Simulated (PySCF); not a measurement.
C5H8BFO2.
Z-matrix (Å and degrees, PBE0-D3(BJ)/def2-SVP geometry), rows numbered from 1:
```
C 
C   1  1.3469
C   2  1.4643  1  117.89
C   3  1.3350  2  130.86  1   177.65
F   4  1.3482  3  124.25  2     0.67
C   2  1.5070  1  121.32  3  -178.15
B   6  1.5916  2  110.73  1   100.17
O   7  1.3604  6  123.84  2    82.73
O   7  1.3592  6  117.78  2   -96.04
H   1  1.0930  2  121.39  3     0.35
H   1  1.0925  2  121.14  3  -179.96
H   3  1.0940  2  115.84  1    -1.81
H   4  1.0918  3  124.32  2  -179.72
H   6  1.0989  2  108.95  1   -18.67
H   6  1.1009  2  110.45  1  -137.12
H   8  0.9637  7  112.39  6     1.79
H   9  0.9639  7  111.05  6   177.91
```

Computed with PySCF at PBE0/def2-SVPD, non-relativistic, on one gas-phase PBE0-D3(BJ)/def2-SVP geometry that isn't relaxed in the solvent. The solvent is an IEF-PCM continuum (Bondi radii, 1.10 Å for H, scaled by 1.2), and excitations are vertical TDDFT with non-equilibrium linear response and a frozen core. Only the electrostatic response of the medium enters.

Gas-phase singlets (H = HOMO, L = LUMO):

| state | E (eV) | λ (nm) | f | leading configurations |
| --- | --- | --- | --- | --- |
| S1 | 5.551 | 223 | 0.455 | H→L 96% |
| S2 | 6.047 | 205 | 0.002 | H→L+1 88%, H→L+2 10% |
| S3 | 6.511 | 190 | 0.019 | H-1→L 70%, H→L+3 21% |
| S4 | 6.665 | 186 | 0.002 | H→L+2 77%, H→L+3 9%, H→L+1 9% |
| S5 | 6.808 | 182 | 0.081 | H→L+3 63%, H-1→L 20% |

Give the list for acetonitrile (ε = 35.69), n² = 1.81.

```tsv
state	E (eV)	λ (nm)	f	leading configurations	change by rank (eV)
S1	5.409	229	0.561	H→L 97%	-0.142
S2	6.013	206	0.001	H→L+1 91%	-0.034
S3	6.514	190	0.003	H-1→L 62%, H→L+2 24%, H→L+3 10%	+0.003
S4	6.719	185	0.067	H→L+2 61%, H-1→L 25%	+0.054
S5	6.791	183	0.039	H→L+3 83%	-0.017
```

The ground-state energy changes by -0.299 eV from gas to acetonitrile. By how much does the total energy of gas-phase S1 change?

E(S1) = E(S0) + excitation energy, so it changes by -0.299 − 0.142 = -0.441 eV: it is lowered more than the ground state, which is what a red shift means. This is the vertical state, with the slow part of the continuum still set for S0.

How do the frontier levels move from gas to acetonitrile?

```csv
orbital,gas (eV),solvent (eV),change (eV)
LUMO+2,0.85,1.03,+0.18
LUMO+1,0.26,0.28,+0.02
LUMO,-1.05,-0.93,+0.12
HOMO,-6.79,-6.69,+0.10
HOMO-1,-8.63,-8.55,+0.08
HOMO-2,-9.22,-9.38,-0.16
HOMO-3,-9.80,-9.75,+0.05
```

The HOMO–LUMO gap goes from 5.73 to 5.76 eV.

Cost: of two timed runs behind this (TDDFT PBE0/def2-SVPD; inputs of 17 atoms), the shorter needed 50 s of wall time and the longer 1.9 min, on one thread of Arm Neoverse V1. The hosts were shared with other jobs.
